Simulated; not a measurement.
The numbers below are computed, except where a source is named.
All-electron atom: Gd4+ in [Xe] 4f6. Code: a radial shooting solver on a logarithmic mesh with Libxc functionals. Model: Dirac Kohn-Sham, PBEsol, spin-unpolarised, spherical densities, point nucleus; open shells are shared between the two j in proportion to 2j + 1; speed of light set to 685.18 atomic units (5 times the physical value, a model run).

Unscreened Slater integrals over Kohn-Sham orbitals (cm^-1). Large and small components are both included.

F0(4f7/2,4f7/2): 261340
F2(4f7/2,4f7/2): 125760
F4(4f7/2,4f7/2): 79210
F6(4f7/2,4f7/2): 57072
F0(4f7/2,4f5/2): 261390
F2(4f7/2,4f5/2): 125790
F4(4f7/2,4f5/2): 79226
G2(4f7/2,4f5/2): 125780
G4(4f7/2,4f5/2): 79219
G6(4f7/2,4f5/2): 57078
F0(4f7/2,5p3/2): 159160
F2(4f7/2,5p3/2): 53130
G2(4f7/2,5p3/2): 24388
G4(4f7/2,5p3/2): 19620
F0(4f7/2,5p1/2): 159410
G4(4f7/2,5p1/2): 19716
F0(4f5/2,4f5/2): 261440
F2(4f5/2,4f5/2): 125810
F4(4f5/2,4f5/2): 79242
F0(4f5/2,5p3/2): 159170
F2(4f5/2,5p3/2): 53116
G2(4f5/2,5p3/2): 24369
G4(4f5/2,5p3/2): 19607
F0(4f5/2,5p1/2): 159420
G2(4f5/2,5p1/2): 24503
F0(5p3/2,5p3/2): 131590
F2(5p3/2,5p3/2): 71572
F0(5p3/2,5p1/2): 131710
G2(5p3/2,5p1/2): 71635
F0(5p1/2,5p1/2): 131830

Cost: the calculation behind this took 0.26 s (wall time) on one thread (processor not recorded).
